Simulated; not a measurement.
Total energies of W(NEt)Me4 (C₆H₁₇NW) from the program at PBE0-D4/def2-TZVP, gas phase (1 Eh = 27.2114 eV = 2625.5 kJ/mol). The reference geometry is relaxed at PBE0-D4/def2-SVP.

```xyz
25

W     0.2279   -0.5631    0.4635
N    -1.1953    0.1090   -0.2508
C    -2.2981    0.7500   -0.8761
C    -1.8578    1.9514   -1.7000
H    -2.8226    0.0216   -1.5210
H    -3.0240    1.0658   -0.1049
H    -2.7276    2.4293   -2.1754
H    -1.3551    2.6945   -1.0638
H    -1.1533    1.6446   -2.4869
C     1.7074   -0.3661   -1.1450
H     1.8119    0.6505   -1.5459
H     1.4703   -1.0482   -1.9764
H     2.6898   -0.6660   -0.7372
C     0.4828   -2.6111   -0.0899
H     0.1914   -2.8797   -1.1151
H    -0.2281   -3.1228    0.5962
H     1.4949   -3.0049    0.1024
C     0.1493   -0.6836    2.6010
H     1.1361   -0.8393    3.0691
H    -0.4700   -1.5863    2.7922
H    -0.3457    0.1583    3.1066
C     1.3700    1.2405    0.9307
H     1.5036    1.9339    0.0904
H     2.3732    0.9432    1.2843
H     0.8690    1.7784    1.7520
```

```
           state                     geometry  energy (Eh)
charge 0 singlet                    reference   -360.45667
charge 1 doublet                    reference   -360.15369
charge 1 doublet  relaxed at PBE0-D4/def2-SVP   -360.18313
charge 0 triplet  relaxed at PBE0-D4/def2-SVP   -360.39213
```

In the def2 sets W takes a core potential; there is no spin–orbit coupling.

(1) Work out the vertical ionisation energy to the doublet.

(2) How much does the charge 1 doublet relax, and what is the adiabatic ionisation energy?

(3) Which of the charge 0 states is lowest, and how far above it are the others?

(1) E(charge 1 doublet) − E(charge 0 singlet) = -360.15369 − (-360.45667) = 0.30298 Eh = 8.24 eV. For comparison, −ε of the highest occupied level is 6.67 eV at this level, 1.57 eV less.

(2) Relaxation: -360.15369 − (-360.18313) = 0.02944 Eh = 0.80 eV. Adiabatic ionisation energy: 0.27354 Eh = 7.44 eV, without zero-point energy. Bonds change on the way (1 lost, 0 formed), so the relaxed form is another species. 

(3) The singlet. triplet: -360.39213 − (-360.45667) = 0.06454 Eh = 169.4 kJ/mol.

Timing: 4 timed runs behind this (PBE0-D4/def2-TZVP single point; inputs of 25 atoms) took 2 to 9.5 s of wall time each, on one NVIDIA H100 GPU, with 2 threads of AMD EPYC 7R13. Launch command: `dft run in.yaml --threads 2 --pin off --events-out ev --progress --plain --max-ram 22528MiB --backend cuda --devices 0, --max-vram 18GiB`. The hosts and some GPUs were shared with other jobs. The program was a development build.
